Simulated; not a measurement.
Reaction (formal exchange of groups at the Al–C bond): `[AlH2][CH2]OCS` + `[F][GeH2][SiH3]` → `[F][GeH]([AlH2])[SiH3]` + `COCS`

Isolated molecules relaxed with PBE0-D4/def2-TZVP; ΔE leaves out vibrations. CBS: MP2 limit from def2 TZ/QZ plus the TZ coupled-cluster correction, frozen cores. This one scheme is used for every species. Functionals use def2-TZVPP. For Ge outer-core shells are correlated without core-valence functions, which leaves a few kJ/mol of doubt a bond. Scalar relativity is left out up to krypton. One conformer a species, not always the lowest.

Q: Is it downhill or uphill in electronic energy at CCSD(T)/CBS, and by how much? (Best estimate.)

A: The calculation gave: Downhill: ΔE = -45.8 kJ/mol.

Q: What do these levels give: r2SCAN-D4, PBE0-D4, PBE, PBE0, HF/def2-QZVPP, MP2/def2-QZVPP? (An estimate is asked.)

A: Computed: r2SCAN-D4 -47.7, PBE0-D4 -51.4, PBE -52.3, PBE0 -51.5, HF/def2-QZVPP -44.0, MP2/def2-QZVPP -41.5 kJ/mol.

Largest T1 diagnostic among the species: 0.013.

Wall times of runs on species here: CCSD(T)/def2-TZVPP single point (4 runs), 7 s to 3.5 min each. They ran on 2 to 4 threads of AMD EPYC 7R13 or Arm Neoverse V1, plus one NVIDIA H100 GPU for 2 of the runs. Shared hosts and GPUs; development build.
